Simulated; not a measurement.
Stepwise reaction of `CC[Si](O)(F)F` with hydrogen, as a gas-phase model of exchange steps in deposition or etching. ΔE in kJ/mol; ΔG adds harmonic PBE0-D4 terms to CCSD(T)/CBS, at 1 bar.

Computed with an electronic-structure code on PBE0-D4/def2-TZVP structures; ΔE is electronic, products minus reactants. CCSD(T)/CBS is the MP2 limit (def2-TZVPP, def2-QZVPP) plus CCSD(T) − MP2 in def2-TZVPP, frozen cores. This one scheme is used for every species. DFT in def2-TZVPP. B3LYP here is the variant with VWN-RPA as its local correlation; programs differ in this. Each species was taken in one conformer, which may not be the lowest.

```
step                                reaction  PBE-D4  B3LYP-D4  ωB97M-V  CCSD(T)/CBS  ΔG(400 K)
   2  `CC[SiH](O)F` + H₂ → `CC[SiH2]O` + H–F   134.9     143.5    144.3        139.9      138.9
```

Problem. Give the row of step 1, `CC[Si](O)(F)F` + H₂ → `CC[SiH](O)F` + H–F. (Estimate.)

Solution. Computed: 
```json
{"step": "1", "reaction": "`CC[Si](O)(F)F` + H₂ → `CC[SiH](O)F` + H–F", "PBE-D4": "140.7", "B3LYP-D4": "149.9", "ωB97M-V": "150.5", "CCSD(T)/CBS": "146.4", "ΔG(400 K)": "146.8"}
```

Problem. By hand: ΔE of the 2 steps together at CCSD(T)/CBS.

Solution. (146.4) + (139.9) = 286.3 kJ/mol, or 143.2 kJ/mol a step.

In ΔE each step is lower than the one before. All are uphill at CCSD(T)/CBS. ΔG lies between 138.9 and 146.8 kJ/mol a step. PBE-D4 differs from CCSD(T)/CBS by -5.7 to -5.0 kJ/mol a step. Only this route is followed, and other bonds may react first. Isolated molecules leave out the surface, adducts and barriers. Largest T1 diagnostic: 0.011.

Wall times of runs on species here (2 to 12 atoms): CCSD(T)/def2-QZVPP single point (2 runs), 0.15 to 0.75 s each on 2 threads; PBE0-D4/def2-TZVP vibrational analysis (5 runs), 0.15 s to 3.2 min each on 2 to 4 threads. They ran on various Arm Neoverse and Intel Xeon processors (where recorded). Some hosts were shared, so the times are rough. The program was a development build.
